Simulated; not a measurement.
Trend from Hf4+ to Rn4+: ionisation energy by Delta-SCF between NIST ground configurations, and size. Method: scalar-relativistic Kohn-Sham, PBE, spin-unpolarised, spherical densities, finite nucleus; Fermi nuclear charge, rms radius of each element as measured or else 0.836 A^(1/3) + 0.57 fm; computed with a radial shooting solver on a logarithmic mesh with Libxc functionals.

| species | configuration | configuration of the ion | IE (eV) | NIST (eV) | kind | -e(HOMO) (eV) | outermost | <r> outermost (bohr) | r at 0.001 e/bohr^3 (bohr) |
|---|---|---|---|---|---|---|---|---|---|
| Hf4+ | [Xe] 4f14 | [Xe] 4f13 | 69.727 | 68.37 | semi-emp. | 57.920 (4f) | 5p | 1.30 | 2.88 |
| Ta4+ | [Xe] 4f14 5d1 | [Xe] 4f14 | 47.555 | 48.27 | semi-emp. | 41.150 (5d) | 5d | 1.73 | 3.07 |
| W4+ | [Xe] 4f14 5d2 | [Xe] 4f14 5d1 | 50.099 | 51.6 | semi-emp. | 43.507 (5d) | 5d | 1.66 | 3.15 |
| Re4+ | [Xe] 4f14 5d3 | [Xe] 4f14 5d2 | 52.625 | 52 | theory | 45.845 (5d) | 5d | 1.60 | 3.18 |
| Os4+ | [Xe] 4f14 5d4 | [Xe] 4f14 5d3 | 55.132 | 55 | theory | 48.162 (5d) | 5d | 1.54 | 3.18 |
| Ir4+ | [Xe] 4f14 5d5 | [Xe] 4f14 5d4 | 57.618 | 57 | theory | 50.456 (5d) | 5d | 1.48 | 3.17 |
| Pt4+ | [Xe] 4f14 5d6 | [Xe] 4f14 5d5 | 60.083 | 56 | theory | 52.730 (5d) | 5d | 1.43 | 3.14 |
| Au4+ | [Xe] 4f14 5d7 | [Xe] 4f14 5d6 | 62.530 | 60 | theory | 54.986 (5d) | 5d | 1.38 | 3.11 |
| Hg4+ | [Xe] 4f14 5d8 | [Xe] 4f14 5d7 | 64.961 | 61.2 | exp. | 57.226 (5d) | 5d | 1.34 | 3.08 |
| Tl4+ | [Xe] 4f14 5d9 | [Xe] 4f14 5d8 | 67.378 | 62.6 | exp. | 59.454 (5d) | 5d | 1.30 | 3.04 |
| Pb4+ | [Xe] 4f14 5d10 | [Xe] 4f14 5d9 | 69.783 | 68.8 | semi-emp. | 61.670 (5d) | 5d | 1.26 | 3.00 |
| Bi4+ | [Xe] 4f14 5d10 6s1 | [Xe] 4f14 5d10 | 56.522 | 54.86 | exp. | 50.901 (6s) | 6s | 1.95 | 3.20 |
| Po4+ | [Hg] | [Xe] 4f14 5d10 6s1 | 59.638 | 57 | theory | 53.828 (6s) | 6s | 1.88 | 3.28 |
| At4+ | [Hg] 6p1 | [Hg] | 47.085 | 50.390 | semi-emp. | 42.050 (6p) | 6p | 2.17 | 3.48 |
| Rn4+ | [Hg] 6p2 | [Hg] 6p1 | 49.946 | 53 | theory | 44.721 (6p) | 6p | 2.09 | 3.55 |

Reference values: NIST Atomic Spectra Database (exp. = measured, semi-emp. = semi-empirical, theory = theoretical value adopted there). Spin polarisation and multiplet splitting are left out, so open shells lie too high by an amount that depends on their filling. Spin-orbit splitting is averaged out at the scalar-relativistic level.

Beside tabulated values, note that spin-unpolarised runs miss the spin-polarisation part of the exchange energy of open shells, and scalar-relativistic runs lack spin-orbit coupling.

Run times: 30 timed runs behind this took 0.12 to 0.18 s of wall time each (median 0.15 s), on one thread (processor not recorded).
